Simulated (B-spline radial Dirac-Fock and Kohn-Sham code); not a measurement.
The Ti-like isoelectronic sequence (22 electrons), Z = 81 to 94

These are calculated numbers from an atomic code on a B-spline grid; the model is Dirac-Fock energy differences between relaxed states, corrected for Breit and QED terms. Binding energies in eV, tabulated ground configurations ([Ar] 3d4 throughout). The model has no electron correlation.

```tsv
ion	1s	2s	2p1/2	3p1/2	outermost level	NIST ionisation energy
Tl⁵⁹⁺	89752.6	19455.3	18833.8	7099.5	6173.0 (3d)	6241 ± 7
Pb⁶⁰⁺	92341.6	20080.5	19446.3	7339.6	6371.1 (3d)	6442 ± 10
Bi⁶¹⁺	94980.6	20719.5	20072.4	7584.8	6572.3 (3d)	6648 ± 12
Po⁶²⁺	97670.1	21372.6	20712.5	7835.3	6776.7 (3d)	6856 ± 15
At⁶³⁺	100413.0	22040.2	21366.7	8091.0	6984.3 (3d)	7068 ± 19
Rn⁶⁴⁺	103204.2	22721.9	22035.4	8352.0	7195.1 (3d)	7283 ± 24
Fr⁶⁵⁺	106053.1	23419.2	22719.1	8618.6	7409.1 (3d)	7500 ± 30
Ra⁶⁶⁺	108956.5	24131.8	23418.0	8890.7	7626.3 (3d)	7720 ± 40
Ac⁶⁷⁺	111918.8	24860.7	24132.6	9168.6	7846.7 (3d)	7950 ± 40
Th⁶⁸⁺	114932.6	25604.8	24863.1	9452.3	8070.4 (3d)	8180 ± 50
Pa⁶⁹⁺	?	?	?	?	?	?
U⁷⁰⁺	121142.8	27144.2	26374.2	10037.6	8527.4 (3d)	8650 ± 60
Np⁷¹⁺	124347.0	27941.2	27155.7	10339.6	8760.8 (3d)	8890 ± 60
Pu⁷²⁺	127600.2	28753.8	27954.9	10647.9	8997.4 (3d)	9130 ± 70
```

Problem. Fill in the row of Pa⁶⁹⁺.

Solution. 1s 118013.0, 2s 26366.9, 2p1/2 25610.3, 3p1/2 9741.9, outermost 8297.3 (3d), NIST 8410 ± 50 eV.

NIST's values are for the lowest levels; a dash marks a value that is missing or belongs to another shell. Their kind here: theoretical. Where a p, d or f shell is open in either ion the computed value averages over both j values and all terms, while the table refers to the lowest levels; that difference holds spin-orbit splitting (largest in heavy or highly charged ions), term energies where several electrons share open shells, and correlation, and it can reach 10 % or more.
